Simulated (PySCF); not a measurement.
Radial density of Am⁺ (americium, charge +1)

MN15, [Rn] 5f6 7s2, high-spin 7F determinant (an excited configuration). Calculation: PySCF 2.14, in ANO-RCC-VTZP; the spin-free X2C one-electron Hamiltonian (Gaussian nucleus).

```json
{"r (bohr)": "0.0111", "4πr²ρ (e/bohr)": "133.0", "4πr²(ρα − ρβ)": "0.0008"}
{"r (bohr)": "0.0187", "4πr²ρ (e/bohr)": "123.3", "4πr²(ρα − ρβ)": "0.0017"}
{"r (bohr)": "0.0314", "4πr²ρ (e/bohr)": "175.5", "4πr²(ρα − ρβ)": "0.0008"}
{"r (bohr)": "0.0529", "4πr²ρ (e/bohr)": "169.4", "4πr²(ρα − ρβ)": "-0.0015"}
{"r (bohr)": "0.0889", "4πr²ρ (e/bohr)": "162.9", "4πr²(ρα − ρβ)": "0.1157"}
{"r (bohr)": "0.150", "4πr²ρ (e/bohr)": "148.4", "4πr²(ρα − ρβ)": "0.8135"}
{"r (bohr)": "0.252", "4πr²ρ (e/bohr)": "128.9", "4πr²(ρα − ρβ)": "1.2530"}
{"r (bohr)": "0.423", "4πr²ρ (e/bohr)": "68.67", "4πr²(ρα − ρβ)": "0.0162"}
{"r (bohr)": "0.712", "4πr²ρ (e/bohr)": "40.13", "4πr²(ρα − ρβ)": "3.9065"}
{"r (bohr)": "1.20", "4πr²ρ (e/bohr)": "16.52", "4πr²(ρα − ρβ)": "4.8170"}
{"r (bohr)": "2.01", "4πr²ρ (e/bohr)": "5.019", "4πr²(ρα − ρβ)": "1.1407"}
{"r (bohr)": "3.39", "4πr²ρ (e/bohr)": "0.9774", "4πr²(ρα − ρβ)": "0.0619"}
{"r (bohr)": "5.70", "4πr²ρ (e/bohr)": "0.1294", "4πr²(ρα − ρβ)": "-0.0038"}
{"r (bohr)": "9.58", "4πr²ρ (e/bohr)": "3.049e-05", "4πr²(ρα − ρβ)": "0.0000"}
```

Densities and radii are taken from the X2C orbitals without a picture-change correction, which distorts them close to the nucleus.

Spin-orbit coupling, absent here, splits the open shell strongly.

Q: Where is the radial spin density 4πr²(ρα − ρβ) most negative, and why is it negative at all?

A: Around r = 5.70 bohr, down to -0.0038 e/bohr: exchange with the open shell polarises the paired shells in an unrestricted calculation.
